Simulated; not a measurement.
The numbers below are computed, except where a source is named.
Task: The table gives one normalised radial function P(r) = r R(r) of Po+ in [Hg] 6p3 (r in bohr). Code: a radial shooting solver on a logarithmic mesh with Libxc functionals. Model: scalar-relativistic Kohn-Sham, PBE, spin-unpolarised, spherical densities, point nucleus.

r              P
0.001491   0.0520
0.00202    0.0625
0.002738   0.0736
0.003711   0.0839
0.005029   0.0914
0.006815   0.0925
0.009237   0.0826
0.01252    0.0565
0.01697    0.0107
0.02299   -0.0516
0.03116   -0.1139
0.04223   -0.1423
0.05724   -0.0966
0.07695    0.0287
0.1043     0.1706
0.1413     0.1806
0.1916    -0.0216
0.2596    -0.2594
0.3518    -0.2008
0.4768     0.1806
0.6462     0.4315
0.8758     0.1600
1.187     -0.4300
1.609     -0.8064
2.18      -0.7409
2.955     -0.4242
4.005     -0.1503
5.427     -0.0304
7.355     -0.0030

Which n and l does it have? It may be an empty orbital.

Result: n = 6, l = 0: the number of nodes gives n - l - 1 = 5, the rise at small r (about r^(l+1), flatter next to the nucleus through relativity) gives l, and the extent must fit the shell. The curve is that of 6s. 6s: eigenvalue -24.982 eV, 5 radial nodes at r = 0.0180, 0.0727, 0.187, 0.419, 0.956 bohr, <r> = 2.02 bohr, 90 % of the charge inside 2.91 bohr.

Cost: the run behind this took 0.18 s on one thread (processor not recorded).
